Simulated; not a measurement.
The numbers below are computed, except where a source is named.
All-electron atom: the neptunium ion Np+ in [Rn] 5f5 7s1 (not the ground configuration). Code: a radial shooting solver on a logarithmic mesh with Libxc functionals. Model: scalar-relativistic Kohn-Sham, r2SCAN, spin-polarised, spherical densities, finite nucleus; open shells are filled with parallel spins first (spin-orbit coupling, left out, can overturn this in heavy ions); meta-GGA in the generalised Kohn-Sham scheme; Fermi nuclear charge, rms radius 5.7436 fm.

Normalised radial functions P(r) = r R(r), r in bohr:

```
   r/bohr * 5f up, o 5f down (the largest magnitude, 0.872, reaches the edge; | marks zero, & curves that meet)
 0.002251                             &
 0.002642                             &
   0.0031                             &
 0.003609                             &
 0.004235                             &
  0.00497                             &
 0.005833                             &
 0.006845                             &
 0.008032                             &
 0.009426                             &
  0.01106                             &
  0.01288                             &
  0.01511                             &
  0.01773                             &
  0.02081                             &
  0.02442                             &
  0.02866                             &
  0.03363                             &
  0.03947                             &
  0.04595                             |&
  0.05392                             |&
  0.06327                             | &
  0.07425                             | &
  0.08714                             |   &
   0.1023                             |    &
     0.12                             |      &
   0.1408                             |        &
   0.1639                             |          &
   0.1924                             |           o*
   0.2258                             |            &
   0.2649                             |            &
   0.3109                             |         &
   0.3648                             |     &
   0.4282                             &
   0.5024                      &      |
   0.5849               &             |
   0.6864         &                   |
   0.8055    *o                       |
   0.9453  *o                         |
    1.109  *o                         |
    1.302    &                        |
    1.528       &                     |
    1.793          &                  |
    2.087              &              |
    2.449                 o*          |
    2.874                    o*       |
    3.373                       &     |
    3.958                        o*   |
    4.645                          o* |
    5.451                           o*|
    6.396                            &|
    7.446                            o*
    8.738                             &
    10.25                             &
    12.03                             &
```

5f up: eigenvalue -8.210 eV, 1 radial node at r = 0.429 bohr, <r> = 1.46 bohr, 90 % of the charge inside 2.42 bohr. 5f down (empty): eigenvalue -4.569 eV, 1 radial node at r = 0.428 bohr, <r> = 1.53 bohr, 90 % of the charge inside 2.57 bohr.

Timing: the run behind this took 0.32 s (wall time) on one thread (processor not recorded).
